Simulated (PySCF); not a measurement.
Isomers of C6H8O2, mass 112.052 u with the commonest isotopes. Method: CAM-B3LYP/def2-SVPD in PySCF (dipole) on a GFN2-xTB geometry, gas phase. One conformer each, none proved a minimum here; rigid rotors.

Question: Order these by radius of gyration √(Σ m r²/M), smallest first.
A. `[CH2:1]=[CH:2][C:3](=[O:4])[C:5](=[O:6])[CH2:7][CH3:8]` with C1–C2–C3–O4 2°, C2–C3–C5–O6 -6°, C3–C5–C7–C8 179°
B. `[CH2:1]=[CH:2]/[CH:3]=[CH:4]/[O:5][C:6]([CH3:7])=[O:8]` with C1–C2–C3–C4 180°, C3–C4–O5–C6 180°, C4–O5–C6–C7 180°
C. `[CH3:1][O:2][C:3](=[O:4])[C@@H:5]1[CH:6]=[CH:7][CH2:8]1` with C1–O2–C3–O4 -1°, O2–C3–C5–C6 -96°

Answer: C (2.006 Å), A (2.158 Å), B (2.508 Å).

Question: Order these by dipole moment, smallest first.
A. `[CH3:1][O:2][C:3](=[O:4])[C@@H:5]1[CH:6]=[CH:7][CH2:8]1` with C1–O2–C3–O4 -1°, O2–C3–C5–C6 -96°
B. `[CH2:1]=[CH:2][C:3](=[O:4])[C:5](=[O:6])[CH2:7][CH3:8]` with C1–C2–C3–O4 2°, C2–C3–C5–O6 -6°, C3–C5–C7–C8 179°
C. `[O:1]=[C:2]([OH:3])[CH2:4][CH2:5][CH:6]1[CH:7]=[CH:8]1` with O1–C2–O3–H -1°, O1–C2–C4–C5 -35°, C2–C4–C5–C6 -70°, C4–C5–C6–C7 87°
D. `[CH2:1]=[CH:2]/[CH:3]=[CH:4]/[O:5][C:6]([CH3:7])=[O:8]` with C1–C2–C3–C4 180°, C3–C4–O5–C6 180°, C4–O5–C6–C7 180°

Answer: B (0.61 D), C (1.29 D), A (1.65 D), D (1.94 D).

Question: Order these by rotational constant A, smallest first.
A. `[CH3:1][O:2][C:3](=[O:4])[C@@H:5]1[CH:6]=[CH:7][CH2:8]1` with C1–O2–C3–O4 -1°, O2–C3–C5–C6 -96°
B. `[CH2:1]=[CH:2]/[CH:3]=[CH:4]/[O:5][C:6]([CH3:7])=[O:8]` with C1–C2–C3–C4 180°, C3–C4–O5–C6 180°, C4–O5–C6–C7 180°
C. `[CH2:1]=[CH:2][C:3](=[O:4])[C:5](=[O:6])[CH2:7][CH3:8]` with C1–C2–C3–O4 2°, C2–C3–C5–O6 -6°, C3–C5–C7–C8 179°
D. `[O:1]=[C:2]([OH:3])[CH2:4][CH2:5][CH:6]1[CH:7]=[CH:8]1` with O1–C2–O3–H -1°, O1–C2–C4–C5 -35°, C2–C4–C5–C6 -70°, C4–C5–C6–C7 87°

Answer: D (3945 MHz), C (5038 MHz), A (5513 MHz), B (8482 MHz).

```json
{"SMILES": "C=CC(=O)C(=O)CC", "point group": "near Cs", "Ia (u·Å²)": "100.31", "Ib (u·Å²)": "424.94", "Ic (u·Å²)": "518.24", "κ": "-0.89", "μa (D)": "0.52", "μb (D)": "0.06", "μc (D)": "0.30"}
{"SMILES": "COC(=O)[C@@H]1C=CC1", "point group": "C1", "Ia (u·Å²)": "91.66", "Ib (u·Å²)": "388.09", "Ic (u·Å²)": "422.09", "κ": "-0.95", "μa (D)": "0.18", "μb (D)": "1.50", "μc (D)": "0.66"}
{"SMILES": "C=C/C=C/OC(C)=O", "point group": "Cs", "Ia (u·Å²)": "59.58", "Ib (u·Å²)": "646.74", "Ic (u·Å²)": "703.19", "κ": "-0.98", "μa (D)": "0.02", "μb (D)": "1.94", "μc (D)": "0.00"}
{"SMILES": "O=C(O)CCC1C=C1", "point group": "C1", "Ia (u·Å²)": "128.10", "Ib (u·Å²)": "373.35", "Ic (u·Å²)": "418.12", "κ": "-0.89", "μa (D)": "0.03", "μb (D)": "0.69", "μc (D)": "1.08"}
```

Time and hardware: 4 timed runs behind this (TDDFT CAM-B3LYP/def2-SVPD; inputs of 16 atoms) took 49 to 96 s of wall time each, on one thread of Intel Xeon Platinum 8375C (where recorded). Some hosts were shared with other jobs.
